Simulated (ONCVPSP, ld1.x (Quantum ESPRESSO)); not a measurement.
**Pseudopotentials across the periodic table**

Generated with ld1.x 7.5 (TM, RRKJ, ultrasoft, PAW), atompaw 4.2 or ONCVPSP 4.0.1. The cutoff is in Ry: for ld1.x and atompaw files where the sum of valence levels is converged to 10 mRy in a Bessel basis, for ONCV files where the hardest occupied wave has 1 mHa per electron of residual kinetic energy. The error is the largest all-electron minus pseudo excitation energy over each file’s own test configurations (ionisations up to +4, promotions, holes and added fractions of an electron), all of which were solved. The labels leave out finer settings (local radius, basis sizes, second energies), which also bear on the numbers. Spin-polarised tests are not counted. The rows are a selection from randomly drawn settings: files with unsolved tests, undetermined cutoffs or missed reference levels are left out.

A true bound ghost makes a file unfit for plane-wave use even where its test errors are small: the radial tests pick states by their node count and pass the ghost by.

```csv
element,potential,cutoff (Ry),largest error (meV),bound ghosts
Li,"ONCV, LDA (Perdew-Zunger), non-relativistic, rc 1.20/1.00 (sp), local smoothed, core correction no, reference 1s2 2s1, qcut 8.7/7.5, projectors 2/2",62,+1154,none
C,"ONCV, PBE, scalar-relativistic, rc 1.05/1.95 (sp), local s, core correction no, reference 2s2 2p2, qcut 6.3/6.9, projectors 0/2",39,+631,none
Ga,"RRKJ, PBEsol, scalar-relativistic, rc 2.10/2.50 (sp), local s, core correction yes, reference 4s2 4p0",12,-118,none
Sr,"ONCV, PBE, scalar-relativistic, rc 2.45/2.95/2.45 (spd), local d, core correction yes, reference 4s2 4p6 5s1.5 5p0.5, qcut 5/3.7/4.4, projectors 2/2/0",14,-14,none
Am,"ONCV, PBE, fully relativistic, rc 2.55/2.45/2.70 (spd), local smoothed, core correction yes, reference 6s2 6p6 6d1 7s1.5 7p0.5, qcut 5.8/4.4/3.2, projectors 2/2/2",18,+16,none
```

(1) Fill in the row for Sb: ONCV, LDA (Perdew-Zunger), scalar-relativistic, rc 2.00/1.95/1.30 (spd), local smoothed, core correction yes, reference 4d10 5s2 5p1, qcut 3.3/3.5/12, projectors 2/2/2.

## Answers

(1) cutoff 94 Ry, largest error +5.4 meV, bound ghosts: s, p.

Timing: 6 timed runs behind this needed 1.9 to 9.4 s of wall time each (median 2.7 s), on one thread (processor not recorded).
